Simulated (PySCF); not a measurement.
## Basis-set dependence of population analyses: `[BH3-][NH+](C)C`

Species: C2H10BN.
Bonds: B1–N2, N2–C3, N2–C4. Hydrogens: H5, H6, H7 on B1; H8 on N2; H9, H10, H11 on C3; H12, H13, H14 on C4.

PBE0 throughout (PySCF), one geometry, spherical d and f functions. Isolated species at its PBE0-D3(BJ)/def2-SVP geometry, gas phase. Atoms taken as equivalent share a column and are averaged.

Mulliken charges (e):

```tsv
basis	functions	B1	N2	C3/C4	H5/H6/H7	H8	H9 (×6)
pcSseg-0	56	-0.206	-0.854	-0.422	-0.015	+0.387	+0.260
6-31G*	76	-0.109	-0.510	-0.388	-0.075	+0.385	+0.206
cc-pVDZ	106	-0.225	-0.082	+0.002	-0.084	+0.144	+0.069
def2-SVP	106	-0.229	-0.216	+0.039	-0.073	+0.181	+0.068
6-311+G(2d,p)	168	-0.125	-0.348	-0.360	-0.051	+0.318	+0.172
aug-cc-pVDZ	182	-2.201	-0.839	+0.894	+0.644	+0.140	-0.137
def2-TZVP	184	-0.349	-0.073	-0.296	-0.040	+0.237	+0.150
IGLO-III	240	-0.017	-0.278	-0.294	-0.105	+0.306	+0.149
cc-pVTZ	260	-0.410	+0.101	-0.218	-0.032	+0.127	+0.119
```

IAO charges (e):

```json
{"basis": "pcSseg-0", "functions": "56", "B1": "-0.399", "N2": "-0.154", "C3/C4": "-0.309", "H5/H6/H7": "-0.029", "H8": "+0.292", "H9 (×6)": "+0.161"}
{"basis": "6-31G*", "functions": "76", "B1": "-0.369", "N2": "-0.134", "C3/C4": "-0.307", "H5/H6/H7": "-0.037", "H8": "+0.284", "H9 (×6)": "+0.157"}
{"basis": "cc-pVDZ", "functions": "106", "B1": "-0.398", "N2": "-0.125", "C3/C4": "-0.306", "H5/H6/H7": "-0.030", "H8": "+0.286", "H9 (×6)": "+0.157"}
{"basis": "def2-SVP", "functions": "106", "B1": "-0.387", "N2": "-0.124", "C3/C4": "-0.296", "H5/H6/H7": "-0.034", "H8": "+0.285", "H9 (×6)": "+0.153"}
{"basis": "6-311+G(2d,p)", "functions": "168", "B1": "-0.398", "N2": "-0.134", "C3/C4": "-0.317", "H5/H6/H7": "-0.030", "H8": "+0.291", "H9 (×6)": "+0.161"}
{"basis": "aug-cc-pVDZ", "functions": "182", "B1": "-0.400", "N2": "-0.129", "C3/C4": "-0.316", "H5/H6/H7": "-0.030", "H8": "+0.290", "H9 (×6)": "+0.160"}
{"basis": "def2-TZVP", "functions": "184", "B1": "-0.396", "N2": "-0.135", "C3/C4": "-0.316", "H5/H6/H7": "-0.030", "H8": "+0.291", "H9 (×6)": "+0.161"}
{"basis": "IGLO-III", "functions": "240", "B1": "-0.397", "N2": "-0.135", "C3/C4": "-0.318", "H5/H6/H7": "-0.030", "H8": "+0.292", "H9 (×6)": "+0.161"}
{"basis": "cc-pVTZ", "functions": "260", "B1": "-0.398", "N2": "-0.135", "C3/C4": "-0.317", "H5/H6/H7": "-0.030", "H8": "+0.292", "H9 (×6)": "+0.161"}
```

Hirshfeld charges (e):

```
        basis  functions      B1      N2   C3/C4  H5/H6/H7      H8  H9 (×6)
     pcSseg-0         56  -0.112  +0.053  -0.030    -0.115  +0.145   +0.053
       6-31G*         76  -0.106  +0.022  -0.030    -0.110  +0.151   +0.054
      cc-pVDZ        106  -0.104  +0.024  -0.037    -0.110  +0.154   +0.055
     def2-SVP        106  -0.109  +0.025  -0.040    -0.110  +0.156   +0.056
6-311+G(2d,p)        168  -0.086  -0.019  -0.043    -0.104  +0.154   +0.058
  aug-cc-pVDZ        182  -0.091  -0.018  -0.050    -0.101  +0.155   +0.060
    def2-TZVP        184  -0.094  -0.011  -0.046    -0.104  +0.155   +0.059
     IGLO-III        240  -0.092  -0.017  -0.050    -0.101  +0.155   +0.060
      cc-pVTZ        260  -0.095  -0.004  -0.046    -0.105  +0.156   +0.058
```

Some averages cover members that differ in this geometry, most widely: H9 (×6), Mulliken in aug-cc-pVDZ -0.199 to -0.046; H5/H6/H7, Mulliken in aug-cc-pVDZ +0.625 to +0.669; H9 (×6), Mulliken in 6-31G* +0.179 to +0.221; H9 (×6), Mulliken in 6-311+G(2d,p) +0.145 to +0.186 e.

**Question.** Which scheme is steadiest as the basis changes?

**Answer.** Largest range over the bases for any column: IAO 0.03 e, Hirshfeld 0.07 e, Mulliken 2.18 e. IAO charges move least and Mulliken charges most, counted in e.

**Question.** How much do the charges still move between the two largest bases, IGLO-III and cc-pVTZ?

**Answer.** At most, over all atoms: Mulliken 0.393 e, IAO 0.001 e, Hirshfeld 0.012 e.

**Question.** What do the same runs give for the total energy, the frontier levels and the dipole moment?

**Answer.** 
```csv
basis,energy (Eh),HOMO (eV),LUMO (eV),μ (D)
pcSseg-0,-161.2538,-7.60,1.17,5.76
6-31G*,-161.6130,-7.41,1.63,5.33
cc-pVDZ,-161.6231,-7.52,1.02,5.29
def2-SVP,-161.5015,-7.52,0.98,5.39
"6-311+G(2d,p)",-161.6657,-7.68,-0.24,5.18
aug-cc-pVDZ,-161.6340,-7.66,-0.44,5.12
def2-TZVP,-161.6769,-7.67,0.45,5.19
IGLO-III,-161.6843,-7.69,0.08,5.14
cc-pVTZ,-161.6758,-7.67,0.49,5.18
```

The dipole is fixed by the density alone, so its range of 0.64 D shows that the density itself changes with the basis, not only its division among atoms.

Time and hardware: 9 timed runs behind this (inputs of 14 atoms) took 7.5 to 51 s of wall time each (median 27 s), on one thread of Arm Neoverse N1. Among them: PBE0/pcSseg-0 NMR shielding, 7.5 s; PBE0/def2-SVP NMR shielding, 13 s; PBE0/cc-pVDZ NMR shielding, 13 s; PBE0/def2-TZVP NMR shielding, 29 s; PBE0/aug-cc-pVDZ NMR shielding, 31 s; PBE0/cc-pVTZ NMR shielding, 51 s. Each time covers all that its run computed. The hosts were shared with other jobs.
